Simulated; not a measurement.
`c1csc(-c2cnc(-c3cnc(-c4cnc(-c5cnc(-c6cnc(-c7cncs7)s6)s5)s4)s3)s2)n1`. Charge 0, multiplicity 3. Geometry PBE-D4/def2-SVP, that of the neutral singlet; atoms count from 1.

Cartesian coordinates in Å:
```
C -0.576 7.681 -8.496
C -1.693 8.457 -8.747
S -2.939 8.085 -7.609
C -1.856 6.898 -6.865
C -2.262 6.109 -5.727
C -3.465 6.091 -5.018
N -3.544 5.226 -3.980
C -2.414 4.544 -3.842
C -2.217 3.551 -2.815
C -3.143 3.163 -1.842
N -2.738 2.206 -0.975
C -1.499 1.812 -1.228
C -0.802 0.807 -0.471
C 0.488 0.288 -0.611
N 0.853 -0.666 0.278
C -0.128 -0.924 1.134
C -0.036 -1.892 2.194
C -0.976 -2.266 3.159
N -0.594 -3.220 4.038
C 0.647 -3.624 3.795
C 1.307 -4.636 4.581
C 0.768 -5.321 5.675
N 1.570 -6.236 6.267
C 2.750 -6.304 5.674
C 3.807 -7.195 6.094
C 3.760 -8.098 7.157
N 4.888 -8.836 7.363
C 5.813 -8.533 6.487
S 5.369 -7.298 5.324
S 2.934 -5.200 4.301
S 1.424 -2.821 2.428
S -1.595 0.027 0.877
S -0.746 2.636 -2.604
S -1.165 4.949 -5.023
N -0.673 6.814 -7.445
H 0.354 7.729 -9.082
H -1.848 9.212 -9.526
H -4.326 6.733 -5.263
H -4.147 3.605 -1.777
H 1.196 0.614 -1.388
H -1.983 -1.827 3.229
H -0.252 -5.134 6.040
H 2.874 -8.216 7.796
H 6.813 -8.991 6.445
```

Single mean-field runs in def2-SVP are fitted with def2-universal-jkfit. At PBE0-D4/def2-SVP a singlet of charge 0 lies 1.82 eV below the triplet at the same geometry.

(1) Estimate the Mulliken populations of the heavy atoms from the PBE0/def2-SVP orbitals of the program.

(2) Where does the spin sit?

(3) And the Mayer bond orders between heavy atoms (over 0.3, the first 40 of 41)?

Results:

(1) 
```csv
atom,charge (e),spin (α − β)
C1,0.09,-0.03
C2,-0.13,0.07
S3,0.12,0.03
C4,-0.08,-0.05
C5,-0.11,0.17
C6,0.09,-0.07
N7,-0.17,0.11
C8,-0.06,-0.06
C9,-0.11,0.25
C10,0.13,0.00
N11,-0.17,0.10
C12,-0.04,0.09
C13,-0.11,0.18
C14,0.10,0.21
N15,-0.17,-0.03
C16,-0.04,0.25
C17,-0.12,-0.02
C18,0.09,0.22
N19,-0.17,-0.07
C20,-0.05,0.20
C21,-0.13,-0.08
C22,0.12,0.15
N23,-0.16,-0.06
C24,-0.03,0.13
C25,-0.16,-0.05
C26,0.11,0.08
N27,-0.17,-0.03
C28,0.01,0.06
S29,0.11,0.00
S30,0.14,0.00
S31,0.18,0.02
S32,0.16,0.07
S33,0.12,0.08
S34,0.19,0.04
N35,-0.18,0.06
```
Mulliken values depend strongly on the basis.

(2) Summed by element: C 1.70, S 0.24, N 0.09, H -0.04, of 2 unpaired in all. Largest on single atoms: C16 0.25, C9 0.25, C18 0.22.

(3) C1–C2 1.54 (1.38 Å); C1–N35 1.33 (1.37 Å); C2–S3 1.17 (1.73 Å); S3–C4 1.11 (1.77 Å); C4–C5 1.16 (1.44 Å); C4–N35 1.67 (1.32 Å); C5–C6 1.41 (1.40 Å); C5–S34 1.14 (1.74 Å); C6–N7 1.43 (1.35 Å); N7–C8 1.57 (1.33 Å); C8–C9 1.21 (1.44 Å); C8–S34 1.08 (1.77 Å); C9–C10 1.30 (1.40 Å); C9–S33 1.13 (1.75 Å); C10–N11 1.50 (1.35 Å); N11–C12 1.48 (1.32 Å); C12–C13 1.34 (1.44 Å); C12–S33 1.01 (1.77 Å); C13–C14 1.21 (1.40 Å); C13–S32 1.11 (1.75 Å); C14–N15 1.54 (1.35 Å); N15–C16 1.47 (1.33 Å); C16–C17 1.30 (1.44 Å); C16–S32 1.02 (1.77 Å); C17–C18 1.30 (1.40 Å); C17–S31 1.11 (1.75 Å); C18–N19 1.46 (1.35 Å); N19–C20 1.56 (1.33 Å); C20–C21 1.19 (1.44 Å); C20–S31 1.07 (1.77 Å); C21–C22 1.41 (1.40 Å); C21–S30 1.12 (1.74 Å); C22–N23 1.39 (1.35 Å); N23–C24 1.63 (1.32 Å); C24–C25 1.14 (1.44 Å); C24–S30 1.09 (1.77 Å); C25–C26 1.48 (1.40 Å); C25–S29 1.14 (1.74 Å); C26–N27 1.35 (1.36 Å); N27–C28 1.65 (1.31 Å).
